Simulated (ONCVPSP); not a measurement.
# Scattering properties, ONCV potential for cadmium (Cd)

- Element: cadmium (Cd)
- Generator: ONCVPSP 4.0.1
- Type: optimised norm-conserving Vanderbilt (ONCV)
- Functional: PBEsol
- Relativity: scalar-relativistic
- Frozen core: [Kr]
- Valence charge: 12
- Reference configuration: 4d10 5s2
- Partial waves: 5s: rc 2.55 bohr, ncon 4, nbas 7, qcut 2.4 1/bohr, 1 projector; p scattering state at 0.05 Ha: rc 2.65 bohr, ncon 4, nbas 7, qcut 3.7 1/bohr, 2 projectors, debl 1.8 Ha; 4d: rc 1.55 bohr, ncon 4, nbas 8, qcut 11.3 1/bohr, local
- Local potential: the d channel
- Core correction: Teter function, fcfact 6, rcfact 1.4

The phase is arctan(r·R′/R) of the radial function R(r), unwrapped; energies in Ha, scanned from -2 to 5 Ha. A pole is an energy at which the radial function vanishes at the test radius. The pseudo phase is shifted by a multiple of π to meet the all-electron one at the reference energy, and phase errors are pseudo minus all-electron; the curves can meet again beyond the range given. Levels narrower than the energy grid can be missing from the lists of poles.

| channel | radius (bohr) | reference energy (Ha) | poles, all-electron | poles, pseudo | unbroken range about the reference energy with phases within 0.05 rad | phase error 1 Ha above the reference energy (rad) |
| --- | --- | --- | --- | --- | --- | --- |
| s | 2.59 | -0.21 | 0.74 | 0.64, 2.33 | below 0.8 | -0.041 |
| p | 2.69 | 0.05 | 1.20 | 1.20, 4.96 | below 2.8 | +0.000 |
| d | 1.58 | -0.43 | 0.57 | 0.57 | the whole range | +0.000 |

Note: ghosts flagged at negative energy: s at -147.7 eV; GHOST(+) flagged for p at 6.9 eV. A true bound ghost makes a file unfit for plane-wave use.

Phases in the d channel:

| E (Ha) | all-electron | pseudo |
| --- | --- | --- |
| -1.98 | 0.917 | 0.918 |
| -1.80 | 0.823 | 0.823 |
| -1.62 | 0.690 | 0.690 |
| -1.44 | 0.497 | 0.497 |
| -1.26 | 0.218 | 0.219 |
| -1.08 | -0.148 | -0.148 |
| -0.90 | -0.531 | -0.531 |
| -0.72 | -0.843 | -0.843 |
| -0.54 | -1.064 | -1.064 |
| -0.36 | -1.216 | -1.216 |
| -0.18 | -1.325 | -1.325 |
| 0.00 | -1.406 | -1.406 |
| 0.18 | -1.470 | -1.470 |
| 0.36 | -1.521 | -1.521 |
| 0.54 | -1.565 | -1.565 |
| 0.72 | -1.603 | -1.603 |
| 0.90 | -1.638 | -1.638 |
| 1.08 | -1.671 | -1.670 |
| 1.26 | -1.702 | -1.702 |
| 1.44 | -1.733 | -1.732 |
| 1.62 | -1.765 | -1.764 |
| 1.80 | -1.798 | -1.797 |
| 1.98 | -1.834 | -1.833 |
| 2.16 | -1.873 | -1.873 |
| 2.34 | -1.918 | -1.917 |
| 2.52 | -1.971 | -1.970 |
| 2.70 | -2.033 | -2.032 |
| 2.88 | -2.110 | -2.109 |
| 3.06 | -2.208 | -2.207 |
| 3.24 | -2.334 | -2.333 |
| 3.42 | -2.500 | -2.499 |
| 3.60 | -2.715 | -2.716 |
| 3.78 | -2.980 | -2.982 |
| 3.96 | -3.269 | -3.273 |
| 4.14 | -3.541 | -3.546 |
| 4.32 | -3.766 | -3.771 |
| 4.50 | -3.940 | -3.945 |
| 4.68 | -4.071 | -4.076 |
| 4.86 | -4.172 | -4.176 |

The ONCVPSP run behind this took 4.3 s on one thread (processor not recorded).
